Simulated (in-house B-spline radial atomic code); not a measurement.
Ionisation energies with and without relativity, with size and susceptibility from the Dirac run. Dirac energy differences include first-order Breit, QED and recoil terms. NIST's values go from ground level to ground level; the uncertainty of those that are theory runs from under 0.1 % in few-electron ions to several per cent in heavy many-electron ones. Computed with a B-spline radial code for spherical atoms: non-relativistic Hartree-Fock and Dirac-Hartree-Fock, averages of the configuration (point nuclei without relativity, finite nuclei with it).

```csv
ion,configuration,configuration after,ionisation non-relativistic (eV),ionisation Dirac Breit and QED (eV),tabulated value (eV),tabulated kind,radius at density 0.001 (bohr),diamagnetic susceptibility (10⁻⁶ cm³/mol)
V+,[Ar] 3d4,[Ar] 3d3,12.673,12.578,14.634,measured,3.57,-17.657
Mn+,[Ar] 3d5 4s1,[Ar] 3d5,?,?,?,measured,?,?
Ni+,[Ar] 3d9,[Ar] 3d8,?,?,?,measured,?,?
Nb+,[Kr] 4d4,[Kr] 4d3,12.693,12.461,14.32,semi-empirical,4.041,-31.154
Eu+,[Xe] 4f7 6s1,[Xe] 4f7,9.869,10.382,11.24,semi-empirical,4.558,-46.501
Md+,[Rn] 5f13 7s1,[Rn] 5f13,9.751,11.679,12.4,semi-empirical,4.39,-52.916
```

Fill in the row of Mn+.

ionisation non-relativistic (eV): 14.254; ionisation Dirac Breit and QED (eV): 14.391; tabulated value (eV): 15.63999; radius at density 0.001 (bohr): 3.982; diamagnetic susceptibility (10⁻⁶ cm³/mol): -20.989.

Fill in the row of Ni+.

ionisation non-relativistic (eV): 16.784; ionisation Dirac Breit and QED (eV): 16.612; tabulated value (eV): 18.16884; radius at density 0.001 (bohr): 3.226; diamagnetic susceptibility (10⁻⁶ cm³/mol): -15.169.

Cost: 24 timed runs behind this took 0.05 to 2.3 s of wall time each (median 0.75 s), on one thread (processor not recorded).
